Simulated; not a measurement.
Reactions of AlClH5PSi (`P[SiH2][AlH][Cl]`).

Isolated molecules relaxed with PBE0-D4/def2-TZVP; ΔE leaves out vibrations. CCSD(T)/CBS adds triple-zeta CCSD(T) − MP2 to the extrapolated MP2 energy (def2 sets, frozen cores). This one scheme is used for every species. Functionals use def2-TZVPP. For Ge outer-core shells are correlated without core-valence functions, which leaves a few kJ/mol of doubt a bond. Scalar relativity is left out up to krypton. One conformer a species, not always the lowest.

| reaction | PBE0-D4 (eV) | B2PLYP (eV) |
| --- | --- | --- |
| `P[SiH2][AlH][Cl]` + `C[SiH2][GeH2][OH]` → `O[SiH2][AlH][Cl]` + `C[SiH2][GeH2][PH2]` | -0.59 | -0.62 |
| `P[SiH2][AlH][Cl]` + `[SiH3]N[SiH3]` → `[SiH3][N]([SiH3])[AlH][Cl]` + `[SiH3]P` | -0.87 | -1.01 |
| `P[SiH2][AlH][Cl]` + `O=C=[N][AlH2]` → `O=C=[N][AlH][Cl]` + `[AlH2][SiH2]P` | 0.10 | 0.10 |
| `P[SiH2][AlH][Cl]` + H₂O → `O[SiH2][AlH][Cl]` + PH₃ | -0.37 | -0.58 |
| `P[SiH2][AlH][Cl]` + propane → `C[CH](C)[AlH][Cl]` + `[SiH3]P` | 0.40 | 0.30 |
| `P[SiH2][AlH][Cl]` + H₂ → `[SiH3][AlH][Cl]` + PH₃ | 0.11 | -0.03 |
| `P[SiH2][AlH][Cl]` + `C=C(O)O` → `[AlH2][SiH2]P` + `OC(O)=CCl` | 2.40 | 2.47 |
| `P[SiH2][AlH][Cl]` + `OCS` → `OCSP` + `[SiH3][AlH][Cl]` | 0.09 | 0.05 |
| `P[SiH2][AlH][Cl]` + NH₃ → `[NH2][AlH][Cl]` + `[SiH3]P` | -0.76 | -0.99 |
| `P[SiH2][AlH][Cl]` + H₂ → `[SiH3]P` + `[AlH2][Cl]` | 0.03 | -0.16 |

(1) Give the CCSD(T)/CBS values in the same order. (Estimate.)

Largest T1 diagnostic: 0.016, for `O=C=[N][AlH2]`.

## Answers

(1) The program gave: -0.63, -1.03, 0.09, -0.47, 0.31, 0.06, 2.48, 0.07, -0.91, -0.07 eV.

Wall-clock times of runs on species here (2 to 13 atoms): PBE0-D4/def2-TZVPP single point (23 runs), 0.05 to 17 s each on 2 to 4 threads, plus one NVIDIA H100 GPU for one of the runs; PBE0-D4/def2-TZVP vibrational analysis (22 runs), 0.15 s to 5.6 min each on 2 to 4 threads, plus one NVIDIA H100 GPU for one of the runs. They ran on various AMD EPYC, Arm Neoverse and Intel Xeon processors (where recorded). Some hosts and some GPUs were shared, so the times are rough. The program was a development build.
